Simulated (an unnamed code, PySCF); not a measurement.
Reaction 2 R1 + R2 + 2 R3 → 4 P1 + P2, each structure at its B3LYP-D3(BJ)/def2-SVP stationary point, reached from a drawn start (curvature not checked).
R1: CH4 (SMILES C), charge 0, multiplicity 1.
P1: H2 (SMILES [H][H]), charge 0, multiplicity 1.
R2: NH3 (SMILES N), charge 0, multiplicity 1.
R3, SiH4 (SMILES [SiH4]) (charge 0, multiplicity 1, Z-matrix in Å and degrees):
```
Si
H 1 1.4905
H 1 1.4905 2 109.47
H 1 1.4905 2 109.47 3 120.00
H 1 1.4905 2 109.47 3 -120.00
```
P2: C2H11NSi2 (SMILES C[SiH](C)N[SiH3]), charge 0, multiplicity 1.

P less R. No zero-point or thermal terms. One arrangement of each flexible species, with no search for the lowest.

Correlated levels freeze the cores. CBS: X⁻³ extrapolation of the correlation energy, Hartree–Fock from the larger set.

The values were computed with the unnamed code with Gaussian orbitals; PySCF for the D3/D4 terms. No computed number here is a measurement.

Task: Give the reaction energy at the level B3LYP-D3(BJ)/def2-TZVPP.

Result: -2 kJ/mol

Task: Estimate the reaction energy that MP2/CBS(cc-pV(T+d)Z, cc-pV(Q+d)Z) + ΔCCSD(T)/cc-pV(T+d)Z returns for this input.

Result: -13 kJ/mol

Task: Predict the reaction energy from CCSD(T)/cc-pV(D+d)Z.

Result: 42 kJ/mol
